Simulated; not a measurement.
The numbers below are computed, except where a source is named.
All-electron atom: At II in [Hg] 6p4.

Level of theory: scalar-relativistic Kohn-Sham, PBE, spin-unpolarised, spherical densities, point nucleus (a radial shooting solver on a logarithmic mesh with Libxc functionals).

Energy parts (hartree):
| part | energy |
|---|---|
| total | -22867.5409 |
| kinetic | 26143.8820 |
| electron-nucleus | -57291.1808 |
| Hartree | 8690.6092 |
| exchange-correlation | -410.8512 |

Orbitals (lengths in bohr, moments of r in powers of bohr; <r^-3> diverges for s and p1/2):
orbital  occ.  eigenvalue (hartree)  <r^-3>
1s          2             -3526.242       -
2s          2             -639.5325       -
2p          6             -543.7620   34190
3s          2             -156.2893       -
3p          6             -129.1294    8043
3d         10             -102.7516   952.5
4s          2             -37.06504       -
4p          6             -28.17388    2019
4d         10             -18.29086   213.6
4f         14              -7.47929   44.99
5s          2              -7.18556       -
5p          6              -4.62402   409.3
5d         10              -1.78543   30.95
6s          2              -1.02410       -
6p          4              -0.53168   45.26
7s          0              -0.20066       -

The highest occupied level is 6p at -14.468 eV. For comparison, the ionisation energy in NIST's Atomic Spectra Database is 17.88 eV (semi-empirical). In exact Kohn-Sham theory the highest level is minus the ionisation energy, but local and semilocal functionals leave it too shallow, through self-interaction and a potential that decays too fast; potentials with the right tail come closer.

Beside tabulated values, note that spin-unpolarised runs miss the spin-polarisation part of the exchange energy of open shells, and scalar-relativistic runs lack spin-orbit coupling.

The calculation behind this took 0.19 s on one thread (processor not recorded).
